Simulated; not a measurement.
`ClC1=N[SiH2]1`. Total charge 0; spin multiplicity 1.

| atom | x (Å) | y (Å) | z (Å) |
| --- | --- | --- | --- |
| Cl1 | -2.3414 | -0.8550 | -0.8369 |
| C2 | -0.7586 | -0.4777 | -0.3151 |
| N3 | 0.2570 | -1.2235 | -0.1965 |
| Si4 | 0.6150 | 0.4765 | 0.2750 |
| H5 | 1.4388 | 1.2963 | -0.6342 |
| H6 | 0.7891 | 0.7834 | 1.7077 |

(1) List the harmonic frequencies (cm⁻¹, unscaled) at PBE0-D4/def2-TZVP. (Best estimate.)

(2) Is this a minimum?

(3) Give the ideal-gas thermochemistry at 298.15 K and 1 bar (rigid rotor, harmonic oscillator; point group Cs, symmetry number 1).

(4) And at 400, 500, 600, 800 and 1000 K?

## Answers

(1) The program gave: 290, 316, 489, 552, 629, 661, 725, 964, 1087, 1628, 2269, 2290.

(2) Yes, all 12 modes are real.

(3) Zero-point energy 71.2 kJ/mol; H(298) − E = 85.6 kJ/mol; entropy 293.9 J/(mol·K), of which translation 165.2, rotation 106.8, vibration 22.0; G(298) − E = -2.1 kJ/mol.

(4) 
```tsv
T (K)	H − E (kJ/mol)	S (J/mol/K)	G − E (kJ/mol)
400	93.5	316.8	-33.2
500	102.3	336.4	-65.9
600	111.9	353.8	-100.4
800	132.7	383.8	-174.3
1000	155.2	408.8	-253.6
```

Wall-clock times of runs on this molecule (6 atoms): PBE0-D4/def2-TZVP relaxation, 17 s; PBE0-D4/def2-TZVP vibrational analysis, 61 s. They ran on 2 threads of Arm Neoverse V2. The hosts were shared with other jobs. The program was a development build.
